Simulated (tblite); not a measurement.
Species: C₃H₁₀N₂SSi.
SMILES with atom numbers: `[H]/[N:5]=[CH:4]\[CH2:3][N:2]([CH3:1])[SiH2:6][SH:7]` (hydrogens: H8, H9, H10 on C1; H11, H12 on C3; H13 on C4; H14 on N5; H15, H16 on Si6; H17 on S7)

Computed with GFN2-xTB (tblite), gas phase: L-BFGS steps from a force-field or distance-geometry start until the largest atomic force falls under 0.01 eV/Å.

Geometry at step 99:
```
atom  x, y, z in Å
C1     -0.4096   -1.4818    0.8006
N2     -0.4524   -0.3016   -0.0252
C3      0.8312    0.0159   -0.6125
C4      1.7745    0.5967    0.4125
N5      2.9833    0.3580    0.6310
Si6    -1.9541    0.2851   -0.6130
S7     -1.6461    2.3607   -1.0788
H8      0.3985   -1.4015    1.5270
H9     -1.3537   -1.5790    1.3250
H10    -0.2702   -2.3911    0.2097
H11     1.2705   -0.8667   -1.0954
H12     0.6806    0.7834   -1.3768
H13     1.3120    1.3585    1.0358
H14     3.4267   -0.3554    0.0512
H15    -2.5002   -0.2921   -1.8413
H16    -2.8874    0.2426    0.4996
H17    -1.2108    2.6803    0.1409
```

**Question.** Give the atomic forces at this geometry.

**Answer.** 
```
atom  Fx (eV/Å)  Fy (eV/Å)  Fz (eV/Å)
  C1     -0.131     -0.018      0.018
  N2     -0.042     -0.029     -0.008
  C3      0.066      0.026     -0.041
  C4      0.009      0.037     -0.004
  N5     -0.049     -0.017      0.021
 Si6      0.066      0.078     -0.035
  S7      0.088      0.028      0.141
  H8      0.049     -0.015      0.035
  H9     -0.052     -0.008      0.118
 H10      0.115     -0.046     -0.078
 H11      0.037     -0.053     -0.002
 H12      0.031      0.047     -0.043
 H13      0.018     -0.009      0.068
 H14     -0.133      0.016     -0.068
 H15      0.043      0.027      0.030
 H16     -0.048     -0.079      0.072
 H17     -0.066      0.015     -0.223
```

The largest, 0.23 eV/Å, acts on H17; the rms over all components is 0.066 eV/Å. The forces sum to zero within rounding, as they must for an isolated molecule in no field.

**Question.** Give the force on H17 in Eh/bohr and in nN.

**Answer.** 0.233 eV/Å ÷ 51.422 = 0.00453 Eh/bohr, and 0.233 eV/Å × 1.602 = 0.37 nN.

**Question.** How far is this geometry from the end of the optimisation?

**Answer.** 0.037 eV above it, and 0.215 Å rms away after alignment. The bonds farthest from their final lengths, with half the difference of the two atoms' forces along the bond (positive lengthens):

```json
{"bond": "S7–H17", "now (Å)": "1.334", "final (Å)": "1.324", "force along bond (eV/Å)": "-0.19"}
{"bond": "Si6–H16", "now (Å)": "1.453", "final (Å)": "1.458", "force along bond (eV/Å)": "+0.08"}
{"bond": "C3–C4", "now (Å)": "1.509", "final (Å)": "1.506", "force along bond (eV/Å)": "0.00"}
{"bond": "C3–H11", "now (Å)": "1.098", "final (Å)": "1.101", "force along bond (eV/Å)": "+0.02"}
{"bond": "C1–H8", "now (Å)": "1.090", "final (Å)": "1.092", "force along bond (eV/Å)": "+0.07"}
{"bond": "N2–Si6", "now (Å)": "1.716", "final (Å)": "1.713", "force along bond (eV/Å)": "-0.02"}
```

The angle farthest from its final value is Si6–S7–H17, 94.6° against 96.8°.

What follows is the cost of the whole relaxation. Time: 3.4 s. Hardware: Intel Xeon at 2.50 GHz, one thread, no GPU, shared host with 64 logical CPUs at a one-minute load of 62.
